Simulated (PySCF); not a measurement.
C₄H₁₂N₂Sb, charge +1, singlet, at a GFN2-xTB geometry (all electrons, no relativity), with bond 10-4 at 1.4 times its length; CASSCF(6,4)+NEVPT2/STO-3G (PySCF).

Input for PySCF:
```python
from pyscf import gto, scf, mcscf, mrpt
import numpy

mol = gto.M(
    atom='''
Sb   -0.174891   -0.065680    0.769443
N    -0.029750    1.552219   -0.348021
C    -0.214746    1.658441   -1.775973
C     0.203544    2.828672    0.296857
H    -0.941010    2.447535   -1.984955
H     0.716800    1.924596   -2.282111
H    -0.597485    0.724602   -2.180074
H     1.144975    3.259995   -0.053088
H    -0.599474    3.529739    0.059634
H     0.282466    2.658286    1.811862
N     0.233127   -1.475841   -0.546747
C    -0.207466   -2.830145   -0.279603
C     1.016964   -1.357169   -1.753425
H    -0.891005   -3.164617   -1.064266
H     0.644724   -3.512745   -0.258715
H    -0.727348   -2.882510    0.677481
H     1.790991   -2.128326   -1.754580
H     0.403344   -1.503928   -2.646019
H     1.501612   -0.385059   -1.797679
''',
    basis='sto-3g',
    charge=1,
    spin=0,
    verbose=4,
)

mf = scf.RHF(mol)
mf.kernel()
mc = mcscf.CASSCF(mf, 4, 6)
mc.fix_spin_(ss=0.0)
mc.kernel()
occ = numpy.linalg.eigvalsh(mc.fcisolver.make_rdm1(mc.ci, mc.ncas, mc.nelecas))[::-1]
ss = mc.fcisolver.spin_square(mc.ci, mc.ncas, mc.nelecas)[0]
print('natural occupations', occ.round(4), ' <S^2>', round(ss, 4))
e2 = mrpt.NEVPT(mc).kernel()
print('E(NEVPT2) = %.10f' % (mc.e_tot + e2))
```

### Question
Write the output that PySCF gives for this input, abridged.

### Answer

```
PySCF version 2.14.0

[INPUT] verbose = 4
[INPUT] num. atoms = 19
[INPUT] num. electrons = 100
[INPUT] charge = 1
[INPUT] spin (= nelec alpha-beta = 2S) = 0
[INPUT] symmetry False subgroup None
[INPUT] Mole.unit = angstrom
[INPUT] Symbol           X                Y                Z      unit          X                Y                Z       unit  Magmom
[...]
nuclear repulsion = 732.416090652376
number of shells = 41
number of NR pGTOs = 207
number of NR cGTOs = 69
basis = sto-3g
ecp = {}

******** <class 'pyscf.scf.hf.RHF'> ********
method = RHF
initial guess = minao
damping factor = 0
level_shift factor = 0
DIIS = <class 'pyscf.scf.diis.CDIIS'>
diis_start_cycle = 1
diis_space = 8
diis_damp = 0
SCF conv_tol = 1e-09
SCF conv_tol_grad = None
SCF max_cycles = 50
direct_scf = True
direct_scf_tol = 1e-13
Set gradient conv threshold to 3.16228e-05
Initial guess from minao.
init E= -6497.80045600005
[...]
cycle= 1 E= -6515.04842561124  delta_E= -17.2  |g|= 0.526  |ddm|=  5.3
[...]
cycle= 2 E= -6515.20406276143  delta_E= -0.156  |g|= 0.226  |ddm|= 1.39
[...]
cycle= 3 E= -6515.22193757552  delta_E= -0.0179  |g|= 0.0571  |ddm|= 0.403
[...]
cycle= 4 E= -6515.22442285228  delta_E= -0.00249  |g|= 0.0277  |ddm|= 0.159
[...]
cycle= 5 E= -6515.22498852021  delta_E= -0.000566  |g|= 0.0117  |ddm|= 0.0747
[...]
cycle= 6 E= -6515.2251408427  delta_E= -0.000152  |g|= 0.00612  |ddm|= 0.0436
[...]
cycle= 7 E= -6515.22518234879  delta_E= -4.15e-05  |g|= 0.00183  |ddm|= 0.0255
[...]
cycle= 8 E= -6515.22518651221  delta_E= -4.16e-06  |g|= 0.000298  |ddm|= 0.0102
[...]
cycle= 9 E= -6515.22518659748  delta_E= -8.53e-08  |g|= 0.000121  |ddm|= 0.001
[...]
cycle= 10 E= -6515.22518661775  delta_E= -2.03e-08  |g|= 4.67e-05  |ddm|= 0.000553
[...]
cycle= 11 E= -6515.22518662135  delta_E= -3.6e-09  |g|= 1.57e-05  |ddm|= 0.000262
[...]
cycle= 12 E= -6515.22518662168  delta_E= -3.29e-10  |g|= 3.91e-06  |ddm|= 9.58e-05
[...]
Extra cycle  E= -6515.22518662173  delta_E= -5.28e-11  |g|= 1.9e-06  |ddm|= 1.1e-05
converged SCF energy = -6515.22518662173

******** <class 'pyscf.mcscf.mc1step.CASSCF'> ********
CAS (3e+3e, 4o), ncore = 47, nvir = 18
max_cycle_macro = 50
max_cycle_micro = 4
conv_tol = 1e-07
conv_tol_grad = None
orbital rotation max_stepsize = 0.02
orbital rotation threshold for CI restart = 0.01
augmented hessian ah_max_cycle = 30
augmented hessian ah_conv_tol = 1e-12
augmented hessian ah_linear dependence = 1e-14
augmented hessian ah_level shift = 1e-08
augmented hessian ah_start_tol = 2.5
augmented hessian ah_start_cycle = 3
augmented hessian ah_grad_trust_region = 3
kf_trust_region = 3
kf_interval = 4
ci_response_space = 4
ci_grad_trust_region = 3
with_dep4 0
natorb = False
canonicalization = True
sorting_mo_energy = False
ao2mo_level = 2
internal_rotation = False
******** <class 'pyscf.fci.addons.SpinPenaltyFCISolver'> ********
max. cycles = 50
conv_tol = 1e-08
davidson only = True
linear dependence = 1e-12
level shift = 0.001
max iter space = 12
nroots = 1
pspace_size = 400
spin = None
CASCI E = -6515.24350596003  S^2 = 0.0000000
Set conv_tol_grad to 0.000316228
macro iter   1 ( 21 JK    4 micro), CASSCF E = -6515.25197322819  dE = -8.46726816e-03  S^2 = 0.0000000
               |grad[o]|=0.0449  |grad[c]|=0.0634  |ddm|=0.071  |maxRot[o]|=0.156
macro iter   2 ( 21 JK    4 micro), CASSCF E = -6515.25235705749  dE = -3.83829297e-04  S^2 = 0.0000000
               |grad[o]|=0.0315  |grad[c]|=0.0265  |ddm|=0.0402  |maxRot[o]|=0.177
macro iter   3 ( 21 JK    4 micro), CASSCF E = -6515.25236602822  dE = -8.97073187e-06  S^2 = 0.0000000
               |grad[o]|=0.0147  |grad[c]|=0.0137  |ddm|=0.0171  |maxRot[o]|=0.0417
macro iter   4 ( 17 JK    4 micro), CASSCF E = -6515.25279838003  dE = -4.32351807e-04  S^2 = 0.0000000
               |grad[o]|=0.00822  |grad[c]|=0.0118  |ddm|=0.00958  |maxRot[o]|=0.0695
macro iter   5 (  7 JK    2 micro), CASSCF E = -6515.25335016489  dE = -5.51784866e-04  S^2 = 0.0000000
[...]
CASSCF energy = -6515.25417089581
CASCI E = -6515.25417089581  E(CI) = -7.16086103985344  S^2 = 0.0000000
[...]
0 Sb 3py        -0.00013  -0.00005  -0.00005  -0.00019
0 Sb 3pz         0.00081   0.00053  -0.00004   0.00068
0 Sb 4px         0.00498  -0.01130   0.00820  -0.01401
0 Sb 4py        -0.00006   0.00015   0.00027  -0.00034
0 Sb 4pz        -0.01009  -0.00621   0.00056  -0.00352
0 Sb 5px        -0.21745   0.48046  -0.36824   0.73062
0 Sb 5py        -0.03167  -0.01942  -0.00911  -0.00963
0 Sb 5pz         0.45297   0.25601  -0.03557   0.18537
0 Sb 3dxy       -0.00016   0.00044   0.00063   0.00005
0 Sb 3dyz       -0.00016  -0.00012   0.00017  -0.00010
0 Sb 3dz^2       0.00015   0.00001   0.00029   0.00017
0 Sb 3dxz       -0.00007  -0.00026   0.00015   0.00035
0 Sb 3dx2-y2    -0.00019   0.00019   0.00021  -0.00011
0 Sb 4dxy        0.00699  -0.01480  -0.02017  -0.00102
0 Sb 4dyz        0.00380   0.00251  -0.00540   0.00171
0 Sb 4dz^2      -0.01180  -0.00252  -0.00885  -0.00491
0 Sb 4dxz        0.01105   0.00870  -0.00370  -0.01023
0 Sb 4dx2-y2     0.02427  -0.00124  -0.00498   0.00296
1 N 1s           0.00058   0.00008   0.00029  -0.00033
1 N 2s          -0.06998  -0.02116  -0.03962   0.02012
1 N 2px         -0.26747   0.73677   0.36879  -0.37879
1 N 2py          0.00103  -0.08176  -0.00194   0.02914
1 N 2pz          0.01568  -0.08084  -0.05918   0.04256
2 C 1s          -0.00012  -0.00017   0.00007  -0.00018
2 C 2s           0.00804   0.00530  -0.00610   0.00982
2 C 2px          0.01034  -0.04269  -0.00039   0.02668
2 C 2py          0.00417   0.00356   0.01360  -0.01671
2 C 2pz          0.00861  -0.00174   0.00148   0.00549
3 C 1s           0.00037   0.00022  -0.00009   0.00019
3 C 2s          -0.03402  -0.01190   0.00660  -0.01518
3 C 2px          0.02116  -0.03335  -0.01147   0.03024
3 C 2py          0.06073   0.01021  -0.01462   0.01868
3 C 2pz         -0.04797  -0.00670  -0.00507  -0.01489
4 H 1s          -0.02936   0.10101   0.04552  -0.04884
5 H 1s           0.03911  -0.12161  -0.05274   0.04818
6 H 1s          -0.00354   0.02833   0.01520  -0.01438
7 H 1s           0.06428  -0.11058  -0.05744   0.05474
8 H 1s          -0.01564   0.10823   0.04320  -0.03622
9 H 1s          -0.02383   0.01858   0.01637  -0.01665
10 N 1s          0.00009   0.00021   0.00017   0.00017
10 N 2s         -0.11953  -0.07032  -0.02325  -0.00863
10 N 2px         0.07188   0.14896  -0.67611  -0.43275
10 N 2py        -0.01047  -0.06826   0.11627   0.07715
10 N 2pz         0.00196   0.03994  -0.41536  -0.25008
11 C 1s          0.00036  -0.00009   0.00013  -0.00017
11 C 2s         -0.02685   0.00258  -0.00486   0.00970
11 C 2px         0.00232  -0.01394   0.03231   0.05051
11 C 2py        -0.05444   0.00312  -0.00075   0.00487
11 C 2pz        -0.03161  -0.02058   0.01108   0.03934
12 C 1s         -0.00031   0.00002  -0.00012   0.00014
12 C 2s          0.01429  -0.00206   0.00326  -0.00748
12 C 2px         0.00704  -0.03772   0.02686   0.05587
12 C 2py        -0.00709  -0.00659  -0.00627  -0.01958
12 C 2pz         0.01329  -0.01292   0.01696   0.02142
13 H 1s          0.02676   0.03316  -0.11720  -0.05065
14 H 1s          0.01103  -0.03086   0.10817   0.03614
15 H 1s          0.00285   0.00316   0.01211   0.00629
16 H 1s          0.00210  -0.03447   0.09895   0.04728
17 H 1s         -0.00161   0.04001  -0.12215  -0.04598
18 H 1s          0.00820  -0.00192   0.02866   0.01158
<CAS-nat-orb|mo-hf>  48     48       0.86211282
<CAS-nat-orb|mo-hf>  49     49       0.83499402
<CAS-nat-orb|mo-hf>  49     50       0.45915614
<CAS-nat-orb|mo-hf>  50     49      -0.44438073
<CAS-nat-orb|mo-hf>  50     50       0.84741724
<CAS-nat-orb|mo-hf>  51     51       0.97118757
Sr    (-1)',   E = -0.00673190360097
Si    (+1)',   E = -0.00000000005404
Sijrs (0)  ,   E = -0.28780093814050
Sijr  (+1) ,   E = -0.00607825628912
Srsi  (-1) ,   E = -0.01600811070525
Srs   (-2) ,   E = -0.00498681720441
Sij   (+2) ,   E = -0.00009126526265
Sir   (0)' ,   E = -0.05718620274338
Nevpt2 Energy = -0.378883494000321
E(NEVPT2) = -6515.6330543898
```
